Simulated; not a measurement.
Values are calculated unless marked as measured or tabulated.
The neon ion Ne3+, 7 electrons, occupied as [He] 2s2 2p3.

Level of theory: scalar-relativistic Kohn-Sham, PBE, spin-unpolarised, spherical densities, point nucleus (a radial shooting solver on a logarithmic mesh with Libxc functionals).

Energy parts (hartree):
total: -124.11944
kinetic: 124.19016
electron-nucleus: -281.33155
Hartree: 43.35553
exchange-correlation: -10.33359

Orbitals (lengths in bohr, moments of r in powers of bohr; <r^-3> diverges for s and p1/2):
orbital  occ.  eigenvalue (hartree)  <r^-3>    <r^2>  <1/r>     <r>
1s          2             -33.60962       -  0.03356  9.635  0.1577
2s          2              -3.79788       -   0.7516  1.833  0.7954
2p          3              -2.96011   16.47   0.7094  1.733  0.7545

The highest occupied level is 2p at -80.549 eV. The density falls to 0.001 e/bohr^3 at r = 2.18 bohr. For comparison, the ionisation energy in NIST's Atomic Spectra Database is 97.190 eV (semi-empirical). In exact Kohn-Sham theory the highest level is minus the ionisation energy, but local and semilocal functionals leave it too shallow, through self-interaction and a potential that decays too fast; potentials with the right tail come closer. Summed over all electrons, <r^2> = 3.698 bohr^2, which gives a Langevin (diamagnetic) susceptibility term of -2.93 x 10^-6 cm^3/mol.

Beside tabulated values, note that spin-unpolarised runs miss the spin-polarisation part of the exchange energy of open shells.

Run time: the calculation behind this took 0.04 s (wall time) on one thread (processor not recorded).
